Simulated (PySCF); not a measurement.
Finite-field polarisability of S²⁺ (sulfur, charge +2)

[Ne] 3s2 3p2, high-spin 3P determinant. Calculation: PySCF 2.14, in aug-cc-pV(D+d)Z; the non-relativistic Hamiltonian (point nucleus). Frozen: [Ne]. Energy changes in a uniform field (μhartree):

| axis | F (au) | HF | MP2 | CCSD | CCSD(T) |
| --- | --- | --- | --- | --- | --- |
| x | 0.0051 | -101.474 | -96.256 | -94.524 | -94.609 |
| x | 0.0102 | -405.901 | -385.041 | -378.112 | -378.447 |
| y | 0.0052 | -100.505 | -96.254 | -94.076 | -94.112 |
| y | 0.0104 | -402.053 | -385.058 | -376.347 | -376.490 |

By symmetry the remaining axis equals y.

Derive α along x at CCSD(T) from the two fields.

With ΔE = −αF²/2 − γF⁴/24, α = −(16 ΔE(F) − ΔE(2F))/(6F²) = 7.275 bohr³.

And the mean polarisability at each level?

The components xx, yy, zz at CCSD(T) are 7.275, 6.961, 6.961, the third axis being equal by symmetry to one of the two computed. Means: HF 7.557, MP2 7.213, CCSD 7.061, CCSD(T) 7.065 bohr³.
